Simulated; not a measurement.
Reactions of `NCCC=O`.

Isolated molecules relaxed with PBE0-D4/def2-TZVP; ΔE leaves out vibrations. CCSD(T)/CBS adds triple-zeta CCSD(T) − MP2 to the extrapolated MP2 energy (def2 sets, frozen cores). This one scheme is used for every species, atoms too. Functionals use def2-TZVPP. Open shells (•) are unrestricted, without spin–orbit coupling. Spin–orbit coupling would lower the free atoms: a little for C, O. One conformer a species, not always the lowest.

```json
{"reaction": "`NCCC=O` + `O=CO` → `O=COC=O` + `CCN`", "ωB97M-V (kcal/mol)": "2.8", "CCSD/CBS(def2) (kcal/mol)": "4.0", "ωB97X-V (kcal/mol)": "2.4", "B2PLYP (kcal/mol)": "2.0"}
{"reaction": "`NCCC=O` + H₂ → `CCC=O` + NH₃", "ωB97M-V (kcal/mol)": "-23.0", "CCSD/CBS(def2) (kcal/mol)": "-24.1", "ωB97X-V (kcal/mol)": "-22.6", "B2PLYP (kcal/mol)": "-24.1"}
{"reaction": "`NCCC=O` + HCl → `O=CCCl` + CH₃NH₂", "ωB97M-V (kcal/mol)": "8.7", "CCSD/CBS(def2) (kcal/mol)": "9.2", "ωB97X-V (kcal/mol)": "8.5", "B2PLYP (kcal/mol)": "7.9"}
{"reaction": "`NCCC=O` → `C=C(N)OC`", "ωB97M-V (kcal/mol)": "6.3", "CCSD/CBS(def2) (kcal/mol)": "8.0", "ωB97X-V (kcal/mol)": "7.3", "B2PLYP (kcal/mol)": "6.9"}
{"reaction": "`NCCC=O` + `OCO` → `O=CCOCO` + CH₃NH₂", "ωB97M-V (kcal/mol)": "10.7", "CCSD/CBS(def2) (kcal/mol)": "12.0", "ωB97X-V (kcal/mol)": "10.1", "B2PLYP (kcal/mol)": "10.7"}
{"reaction": "`NCCC=O` → `CN(C)C=O`", "ωB97M-V (kcal/mol)": "-11.6", "CCSD/CBS(def2) (kcal/mol)": "-9.5", "ωB97X-V (kcal/mol)": "-12.4", "B2PLYP (kcal/mol)": "-12.9"}
{"reaction": "`NCCC=O` → 3 C• + 7 H• + N• + O•", "ωB97M-V (kcal/mol)": "1140.7", "CCSD/CBS(def2) (kcal/mol)": "1117.6", "ωB97X-V (kcal/mol)": "1139.3", "B2PLYP (kcal/mol)": "1126.9"}
{"reaction": "`NCCC=O` + `C[SiH](F)F` → `C[Si](F)(F)C=O` + `CCN`", "ωB97M-V (kcal/mol)": "2.2", "CCSD/CBS(def2) (kcal/mol)": "2.7", "ωB97X-V (kcal/mol)": "2.7", "B2PLYP (kcal/mol)": "2.6"}
{"reaction": "`NCCC=O` + propane → `CC(C)CN` + acetaldehyde", "ωB97M-V (kcal/mol)": "-2.5", "CCSD/CBS(def2) (kcal/mol)": "-2.1", "ωB97X-V (kcal/mol)": "-2.2", "B2PLYP (kcal/mol)": "-1.6"}
{"reaction": "`NCCC=O` + H₂S → `NCCS` + `C=O`", "ωB97M-V (kcal/mol)": "9.1", "CCSD/CBS(def2) (kcal/mol)": "9.0", "ωB97X-V (kcal/mol)": "9.2", "B2PLYP (kcal/mol)": "9.2"}
```

(1) Give the CCSD(T)/CBS values in the same order. (Best estimate.)

Largest T1 diagnostic: 0.017, for `O=COC=O`.

Answers

(1) The program gave: 3.6, -23.3, 9.1, 7.6, 11.8, -10.4, 1135.6, 2.5, -2.4, 8.6 kcal/mol.

Wall-clock times of runs on species here (2 to 16 atoms): PBE0-D4/def2-TZVPP single point (22 runs), 0.05 to 4 s each on 2 to 4 threads; B97M-V/def2-TZVPP single point (19 runs), 0.15 to 13 s each on 2 to 4 threads; wB97X-V/def2-TZVPP single point (22 runs), 0.15 to 11 s each on 2 to 4 threads; PBE0-D4/def2-TZVP relaxation (22 runs), 0.15 to 85 s each on 2 to 4 threads; CCSD(T)/def2-TZVPP single point (22 runs), 0.1 s to 16 min each on 2 to 4 threads, plus one NVIDIA H100 GPU for one of the runs; PBE0-D4/def2-TZVP vibrational analysis (19 runs), 0.15 s to 4.1 min each on 2 to 4 threads. They ran on various AMD EPYC and Arm Neoverse processors (where recorded). Some hosts and some GPUs were shared, so the times are rough. The program was a development build.
